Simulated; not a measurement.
A nudged elastic band was laid between two geometries of CHBrOSi (5 atoms, charge 0, multiplicity 1).

Theory: RKS PBE0-D4/def2-SVP.

```
movable images  : 5
climbing image  : yes
spring          : 5.0 eV/Å²
optimiser       : quadratic models (default)
start path      : IDPP
force threshold : 0.05 eV/Å
iteration limit : 60
end points      : relaxed
```

Image 0:

```xyz
5
Properties=species:S:1:pos:R:3
O 0.889 0.737 0.834
C 0.440 0.025 -0.111
Si -0.012 -1.024 -1.421
Br -1.896 -1.402 -0.077
H 0.580 1.664 0.775
```

Image 6:

```xyz
5
Properties=species:S:1:pos:R:3
O 0.270 1.399 0.035
C 0.297 0.177 -0.295
Si 0.384 -1.446 -0.909
Br -1.634 -1.683 0.262
H 0.684 1.554 0.907
```

(1) What changes between the two ends?

(2) What energy profile does the band end with?

(3) What is the geometry of the highest image?

(4) What are the harmonic wavenumbers there?

The band took 21 iterations and roughly 5 core-minutes.

Results:

(1) No bond is made or broken.  The two ends are copies of one structure, up to a mirror image or an exchange of like atoms.

(2) The run converged. The highest image is number 3 of 0 to 6, 41.2 kJ/mol above the ends, which have the same energy within 2 meV. A vibrational analysis at the climbing image gives one clearly imaginary mode, 443i cm⁻¹: a first-order saddle point.

```tsv
image	path coordinate (Å)	energy (kJ/mol)
0	0.00	0.0
1	0.48	5.6
2	0.96	26.4
3	1.44	41.2
4	1.91	26.3
5	2.39	5.5
6	2.87	0.0
```

(3) 
```xyz
5
Properties=species:S:1:pos:R:3:forces:R:3
O 0.832 0.864 0.374 0.00 0.00 0.00
C 0.255 -0.177 -0.206 0.00 0.00 0.00
Si 0.390 -1.563 -1.254 0.00 0.00 0.00
Br -1.688 -0.481 0.165 0.00 0.00 0.00
H 0.210 1.358 0.922 0.00 0.00 0.00
```

(4) 443i, 121, 282, 383, 474, 756, 1161, 1486, 3869 cm⁻¹.

The run took 4.7 min on 1 CPU thread of a shared host.
